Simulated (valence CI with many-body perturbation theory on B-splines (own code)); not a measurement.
# Level structure of Sg CI

Calculated by configuration interaction combined with many-body perturbation theory (CI+MBPT): four valence electrons over a frozen Dirac-Fock core [He], a basis of 11 s, 11 p, 10 d, 8 f, 5 g, 2 h functions for each j, with the one-electron correlation potential Σ1, the two-electron term Σ2, the three-electron term Σ3, Breit, model QED; selected CI, second order for the rest, scaled by the run's own slope (own B-spline code, finite nucleus).

No measured spectrum was set against this ion. As an estimate, large intervals hold to a few tenths of a per cent, small ones and those within an open d or f shell to about a per cent. Among the levels kept, up to 1400 cm⁻¹ of a level comes from second order outside the variational space, and about a tenth of that is noise between levels of different J, which matters for small intervals.

Levels 1 to 45 of 156, with energies above the lowest level, (2s^2 2p1/2^2) J=0. "Leading %" is the weight of the configuration and term that name the level; weights of strongly mixed levels are sums over their largest components and can fall short. In the jj column 3d3/2^4 stands for four electrons in 3d with j = 3/2. Lifetimes count E1, E2, E3, M1 and M2 decay at the calculated energies, and are blank where another channel may lead or the interval is too uncertain; long ones can be off by a factor of two.

```
No.  Configuration  Term  J  E (× 10³ cm⁻¹)  Leading %    Second component      g  Lifetime                Leading jj
  1        2s2 2p2    3P  0            0.00         67     33 % 2s2 2p2 1S                       2s^2 2p1/2^2 (100 %)
  2        2s2 2p2    3P  1           66707        100                      1.435    334 fs  2s^2 2p1/2 2p3/2 (100 %)
  3        2s2 2p2    1D  2           66802         66     34 % 2s2 2p2 3P  1.080   12.1 ps  2s^2 2p1/2 2p3/2 (100 %)
  4         2s 2p3   3P°  2           71110         50     23 % 2s 2p3 5S°  1.421   11.0 ps  2s 2p1/2^2 2p3/2 (100 %)
  5         2s 2p3   1P°  1           72327         33     28 % 2s 2p3 3D°  1.094   1.59 fs  2s 2p1/2^2 2p3/2 (100 %)
  6        2s2 2p2    3P  2          134290         66     33 % 2s2 2p2 1D  1.254    103 fs       2s^2 2p3/2^2 (99 %)
  7        2s2 2p2    1S  0          135170         67     33 % 2s2 2p2 3P          99.6 fs       2s^2 2p3/2^2 (99 %)
  8         2s 2p3   5S°  2          137610         51     45 % 2s 2p3 3D°  1.509   6.29 fs  2s 2p1/2 2p3/2^2 (100 %)
  9         2s 2p3   3D°  3          137940        100                      1.242   6.68 fs  2s 2p1/2 2p3/2^2 (100 %)
 10         2s 2p3   3P°  0          139060        100                              2.07 fs  2s 2p1/2 2p3/2^2 (100 %)
 11         2s 2p3   1D°  2          139330         74     21 % 2s 2p3 3D°  0.996   1.06 fs  2s 2p1/2 2p3/2^2 (100 %)
 12         2s 2p3   3S°  1          139340         54     43 % 2s 2p3 3D°  1.274   1.05 fs  2s 2p1/2 2p3/2^2 (100 %)
 13         2s 2p3   3P°  1          139400         65     33 % 2s 2p3 1P°  1.218   1.96 fs  2s 2p1/2 2p3/2^2 (100 %)
 14            2p4    3P  2          143990         66         33 % 2p4 1D  1.258   1.08 fs    2p1/2^2 2p3/2^2 (99 %)
 15            2p4    1S  0          144890         66         34 % 2p4 3P          1.04 fs    2p1/2^2 2p3/2^2 (99 %)
 16         2s 2p3   3P°  2          206090         50     21 % 2s 2p3 5S°  1.406   2.11 fs        2s 2p3/2^3 (100 %)
 17         2s 2p3   1P°  1          207300         34     27 % 2s 2p3 3D°  1.104    882 as        2s 2p3/2^3 (100 %)
 18      2s2 2p 3s   3P°  0          209230        100                               609 as     2s^2 2p1/2 3s (100 %)
 19      2s2 2p 3s   3P°  1          209250         67  33 % 2s2 2p 3s 1P°  1.249    532 as     2s^2 2p1/2 3s (100 %)
 20      2s2 2p 3p    3D  1          210420         74   22 % 2s2 2p 3p 1P  0.581   37.2 fs  2s^2 2p1/2 3p1/2 (100 %)
 21            2p4    3P  1          211230        100                      1.435    702 as     2p1/2 2p3/2^3 (100 %)
 22      2s2 2p 3p    3P  0          211260         66   33 % 2s2 2p 3p 1S          19.4 fs   2s^2 2p1/2 3p1/2 (99 %)
 23            2p4    1D  2          211320         67         33 % 2p4 3P  1.077    710 as     2p1/2 2p3/2^3 (100 %)
 24      2s 2p2 3s    5P  1          213400         38   33 % 2s 2p2 3s 3S  1.928    608 as     2s 2p1/2^2 3s (100 %)
 25      2s 2p2 3s    3P  0          214020         66   32 % 2s 2p2 3s 1S           638 as      2s 2p1/2^2 3s (99 %)
 26      2s 2p2 3p   3P°  1          214740         33  19 % 2s 2p2 3p 5D°  1.260    346 as  2s 2p1/2^2 3p1/2 (100 %)
 27      2s 2p2 3p   3P°  0          214790         55  38 % 2s 2p2 3p 5D°          30.8 fs  2s 2p1/2^2 3p1/2 (100 %)
 28      2s2 2p 3p    3D  2          230480         50   33 % 2s2 2p 3p 1D  1.111   9.58 fs  2s^2 2p1/2 3p3/2 (100 %)
 29      2s2 2p 3p    3P  1          230510         50   30 % 2s2 2p 3p 3S  1.488   10.6 fs  2s^2 2p1/2 3p3/2 (100 %)
 30      2s2 2p 3d   3F°  2          231300         75  20 % 2s2 2p 3d 1D°  0.710    829 as  2s^2 2p1/2 3d3/2 (100 %)
 31      2s2 2p 3d   3D°  1          231530         50  33 % 2s2 2p 3d 1P°  0.821   90.3 as  2s^2 2p1/2 3d3/2 (100 %)
 32      2s 2p2 3p   3P°  2          234660         38  17 % 2s 2p2 3p 5P°  1.448   5.21 fs   2s 2p1/2^2 3p3/2 (98 %)
 33      2s 2p2 3p   3D°  1          234780         28  22 % 2s 2p2 3p 1P°  1.148    669 as  2s 2p1/2^2 3p3/2 (100 %)
 34      2s 2p2 3d    3D  1          235510         49   32 % 2s 2p2 3d 5F  0.480    866 as  2s 2p1/2^2 3d3/2 (100 %)
 35      2s 2p2 3d    3D  2          235530         30   16 % 2s 2p2 3d 3F  1.054    760 as  2s 2p1/2^2 3d3/2 (100 %)
 36      2s2 2p 3d   3F°  3          235690         45  33 % 2s2 2p 3d 1F°  1.065    148 as  2s^2 2p1/2 3d5/2 (100 %)
 37      2s2 2p 3d   3P°  2          235700         47  35 % 2s2 2p 3d 3D°  1.276    148 as   2s^2 2p1/2 3d5/2 (98 %)
 38      2s 2p2 3d    3D  3          239780         40   15 % 2s 2p2 3d 5D  1.292    148 as  2s 2p1/2^2 3d5/2 (100 %)
 39      2s 2p2 3d    3D  2          239970         27   23 % 2s 2p2 3d 3F  1.043    146 as  2s 2p1/2^2 3d5/2 (100 %)
 40      2s2 2p 3s   3P°  2          277130         99                      1.430    858 as      2s^2 2p3/2 3s (99 %)
 41      2s2 2p 3s   1P°  1          277260         66  33 % 2s2 2p 3s 3P°  1.081    442 as      2s^2 2p3/2 3s (99 %)
 42      2s2 2p 3p    3D  2          278630         48   33 % 2s2 2p 3p 1D  1.099   15.9 fs   2s^2 2p3/2 3p1/2 (98 %)
 43      2s2 2p 3p    3P  1          278650         49   28 % 2s2 2p 3p 3S  1.413   14.4 fs   2s^2 2p3/2 3p1/2 (97 %)
 44            2p4    3P  0          279490         66         34 % 2p4 1S           527 as           2p3/2^4 (100 %)
 45      2s2 2p 4s   3P°  0          279850        100                               822 as     2s^2 2p1/2 4s (100 %)
```

The ionisation energy to 2s2 2p 2P°_1/2 of the next ion comes out as 44926 eV (NIST: 44900 ± 500 eV (theoretical)). All 156 levels together are meant to be complete up to 308880 × 10³ cm⁻¹.

Run time: the run behind this took 2.3 min (wall time) on one thread of Intel Xeon Platinum 8259CL (Skylake/Cascade Lake). The host was shared, so the time is rough.
